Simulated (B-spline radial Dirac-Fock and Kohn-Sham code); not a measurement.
**Magnetic form factor of the 4d shell of No⁶⁵⁺**

System: No⁶⁵⁺, configuration [Kr] 4d1.

These are calculated numbers from a radial finite-basis atomic code; the model is Dirac-Fock orbitals of the configuration average with a finite nucleus. ⟨j_K⟩ is the integral of the 4d radial density with the spherical Bessel function j_K(4πsr), s = sin θ/λ.

```csv
s (Å⁻¹),⟨j0⟩,⟨j2⟩,⟨j4⟩
0,1.0000,0.0000,0.0000
0.05,0.9985,0.0006,0.0000
0.1,0.9942,0.0023,0.0000
0.15,0.9870,0.0052,0.0000
0.2,0.9770,0.0092,0.0000
0.25,0.9642,0.0142,0.0001
0.3,0.9488,0.0203,0.0001
0.35,0.9309,0.0273,0.0003
0.4,0.9106,0.0351,0.0005
0.45,0.8881,0.0438,0.0007
0.5,0.8635,0.0531,0.0011
0.6,0.8087,0.0735,0.0022
0.7,0.7479,0.0955,0.0039
0.8,0.6826,0.1181,0.0063
0.9,0.6145,0.1405,0.0097
1,0.5453,0.1620,0.0139
1.1,0.4765,0.1816,0.0192
1.2,0.4095,0.1989,0.0254
1.4,0.2861,0.2242,0.0405
1.6,0.1824,0.2354,0.0583
```

Radial moments of the shell: ⟨r²⟩ = 0.07891, ⟨r⁴⟩ = 0.009054, ⟨r⁶⟩ = 0.001347 in powers of bohr.
